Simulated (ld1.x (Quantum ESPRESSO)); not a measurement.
Logarithmic derivatives: Fm (Z = 100), TM

- Element: fermium (Fm)
- Generator: ld1.x (Quantum ESPRESSO) 7.5
- Type: norm-conserving Troullier–Martins (Kleinman–Bylander form)
- Functional: LDA (PZ)
- Relativity: scalar-relativistic
- Frozen core: [Xe] 4f14 5d10 6s2
- Valence charge: 20
- Reference configuration: 5f12 6p6 6d0 7s2 7p0
- Partial waves: 6p (bound): rc 1.72 bohr; 6d (bound, empty): rc 4.30 bohr; 5f (bound): rc 1.84 bohr; 7s (bound): rc 2.82 bohr
- Local potential: the s channel
- Core correction: none

The phase is arctan(r·u′/u) with u = r·R(r), unwrapped; energies in Ry, scanned from -4 to 5 Ry. A pole is an energy at which the radial function vanishes at the test radius. The pseudo phase is shifted by a multiple of π to meet the all-electron one at the reference energy, and phase errors are pseudo minus all-electron; the curves can meet again beyond the range given. Levels narrower than the energy grid can be missing from the lists of poles.

**Question.** For each channel, where are the poles, and over which energies does the pseudopotential scatter like the atom?

**Answer.**

```tsv
channel	radius (bohr)	reference energy (Ry)	poles, all-electron	poles, pseudo	unbroken range about the reference energy with phases within 0.05 rad	phase error 1 Ry above the reference energy (rad)
s	4.66	-0.31	-0.01, 2.48	-0.01, 2.19, 4.62	below 0.8	-0.030
p	4.66	-1.85	-1.85, 0.72, 3.56	-1.85, 0.90, 4.29	below -0.3	+0.002
d	4.66	-0.05	0.14, 1.98	0.14, 2.22	below 0.6	+0.388
f	4.66	-0.38	-0.37, 1.49, 3.91	-0.37, 1.71, 4.98	below 0.4	+0.212
```

Phases in the f channel:

```tsv
E (Ry)	all-electron	pseudo
-4.00	1.467	1.467
-3.52	1.461	1.461
-3.04	1.453	1.453
-2.56	1.444	1.444
-2.08	1.432	1.432
-1.60	1.415	1.415
-1.12	1.392	1.392
-0.64	1.352	1.352
-0.16	-1.855	-1.853
0.32	-2.102	-2.079
0.80	-4.007	-3.784
1.28	-4.634	-4.573
1.76	-4.793	-4.724
2.24	-5.032	-4.826
2.72	-7.274	-5.020
3.20	-7.729	-6.784
3.68	-7.824	-7.648
4.16	-7.882	-7.771
4.64	-7.946	-7.826
```

The calculation behind this took 3 s of wall time on one thread (processor not recorded).
